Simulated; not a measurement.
Relaxation of C2H5SSi (9 atoms, charge 1, multiplicity 1), to a largest force component of 0.015 eV/Å in at most 40 steps.

Method: RKS PBE/cc-pVDZ.

```xyz
9
Properties=species:S:1:pos:R:3:forces:R:3
C 0.029 0.135 -1.430 -0.23 -0.82 0.35
Si -0.202 -0.767 0.191 0.43 1.64 -0.21
C 0.068 0.227 1.766 -0.04 -0.14 -0.42
S 0.478 1.804 1.700 0.12 0.47 -0.25
H -0.151 -0.508 -2.294 -0.13 -0.47 -0.31
H -0.650 0.988 -1.506 -0.41 0.53 0.18
H 1.044 0.530 -1.520 0.63 0.25 0.17
H -0.569 -2.166 0.351 -0.25 -0.93 -0.08
H -0.046 -0.241 2.742 -0.14 -0.54 0.56
```

**Question.** Where does it end, and by what steps?

**Answer.** The forces met the threshold. After 24 steps the energy has fallen by 0.983 eV; H8 moved furthest, 1.43 Å. Joined: Si2–S4 (3.06 → 2.30 Å).

| step | energy less start (eV) | largest force component (eV/Å) | accepted |
| --- | --- | --- | --- |
| 0 | 0.0000 | 1.637 | yes |
| 1 | -0.0903 | 0.469 | yes |
| 2 | -0.0998 | 0.144 | yes |
| 3 | -0.1015 | 0.104 | yes |
| 4 | -0.1024 | 0.034 | yes |
| 5 | -0.1028 | 0.030 | yes |
| 6 | -0.1040 | 0.146 | yes |
| 7 | -0.1060 | 0.307 | yes |
| 8 | -0.1123 | 0.424 | yes |
| 9 | -0.1225 | 0.652 | yes |
| 10 | -0.1047 | 0.777 | no |
| 11 | -0.1610 | 0.468 | yes |
| 12 | -0.2051 | 0.311 | yes |
| 13 | -0.2720 | 0.507 | yes |
| 14 | -0.3914 | 0.770 | yes |
| 15 | -0.5615 | 0.792 | yes |
| 16 | -0.8041 | 0.493 | yes |
| 17 | -0.9020 | 0.624 | yes |
| 18 | -0.8880 | 0.811 | no |
| 19 | -0.9574 | 0.173 | yes |
| 20 | -0.9728 | 0.189 | yes |
| 21 | -0.9815 | 0.092 | yes |
| 22 | -0.9820 | 0.062 | yes |
| 23 | -0.9831 | 0.020 | yes |
| 24 | -0.9832 | 0.010 | yes |

```xyz
9
Properties=species:S:1:pos:R:3
C -0.108 0.196 -1.436
Si 0.276 -0.559 0.216
C -0.387 0.170 1.799
S 1.139 0.820 1.836
H -0.907 -0.413 -1.915
H -0.458 1.241 -1.335
H 0.794 0.156 -2.081
H 0.845 -1.931 0.376
H -1.194 0.319 2.540
```

Whether the end is a true minimum wasn't checked by a vibrational analysis.

The run took 73 s on 1 thread of Intel(R) Xeon(R) Processor @ 2.70GHz (shared host), peak memory 0.14 GiB.
